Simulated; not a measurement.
Results of a calculation; reference values are marked as such.
All-electron atom: the seaborgium ion Sg2+ in [Rn] 5f14 6d3 7s0.75 7d0.25 (fractional occupations, a model configuration).

Level of theory: scalar-relativistic Kohn-Sham, TASK exchange with Perdew-Wang LDA correlation, spin-polarised, spherical densities, finite nucleus; open shells are filled with parallel spins first (spin-orbit coupling, left out, can overturn this in heavy ions); meta-GGA in the generalised Kohn-Sham scheme; Fermi nuclear charge, rms radius 5.97 fm (estimated from 0.836 A^(1/3) + 0.57 fm) (a radial shooting solver on a logarithmic mesh with Libxc functionals).

Energy parts (eV):
| part | energy |
|---|---|
| total | -1100878.57 |
| kinetic | 1394855.27 |
| electron-nucleus | -2876615.59 |
| Hartree | 397451.82 |
| exchange-correlation | -16570.07 |

Orbitals (lengths in bohr, moments of r in powers of bohr; r(max) is where P^2 peaks):
orbital	occ.	eigenvalue (eV)	r(max)	<r^2>	<r>
1s up	1	-165916.7	0.006076	0.0001703	0.01087
1s down	1	-165916.7	0.006076	0.0001703	0.01087
2s up	1	-32955.45	0.03813	0.002494	0.04559
2s down	1	-32955.33	0.03813	0.002494	0.04559
2p up	3	-25691.78	0.03432	0.002457	0.04467
2p down	3	-25691.68	0.03432	0.002457	0.04467
3s up	1	-8723.005	0.1094	0.01610	0.1184
3s down	1	-8722.979	0.1094	0.01610	0.1184
3p up	3	-6763.585	0.1161	0.01856	0.1263
3p down	3	-6763.561	0.1161	0.01856	0.1263
3d up	5	-5425.964	0.09579	0.01572	0.1160
3d down	5	-5425.898	0.09579	0.01572	0.1160
4s up	1	-2430.948	0.2425	0.07237	0.2532
4s down	1	-2430.874	0.2425	0.07237	0.2532
4p up	3	-1793.186	0.2668	0.08882	0.2797
4p down	3	-1793.115	0.2668	0.08881	0.2797
4d up	5	-1281.573	0.2692	0.09579	0.2887
4d down	5	-1281.482	0.2692	0.09579	0.2887
4f up	7	-784.1855	0.2283	0.08830	0.2763
4f down	7	-784.1017	0.2283	0.08829	0.2763
5s up	1	-608.0504	0.4884	0.2878	0.5072
5s down	1	-607.8766	0.4884	0.2879	0.5073
5p up	3	-399.2574	0.5525	0.3789	0.5809
5p down	3	-399.1222	0.5525	0.3790	0.5810
5d up	5	-217.4569	0.6111	0.4995	0.6633
5d down	5	-217.3336	0.6112	0.4992	0.6632
6s up	1	-114.4248	1.001	1.322	1.087
6s down	1	-113.7896	0.9986	1.301	1.079
6p up	3	-62.7907	1.221	2.126	1.374
6p down	3	-60.6869	1.209	2.003	1.337
5f up	7	-50.0580	0.7027	0.8873	0.8638
5f down	7	-49.5269	0.7020	0.8589	0.8528
7s up	0.75	-24.2464	2.336	7.166	2.538
6d up	3	-22.5272	1.670	4.576	2.002
7d up	0.25	-5.9125	6.359	49.67	6.728

The highest occupied level is 7d up at -5.912 eV. The density falls to 0.001 e/bohr^3 at r = 3.94 bohr.

Empty levels of this run are not shown, since the potential may be unsettled where no density lies.

Cost: the run behind this took 0.49 s of wall time on one thread (processor not recorded).
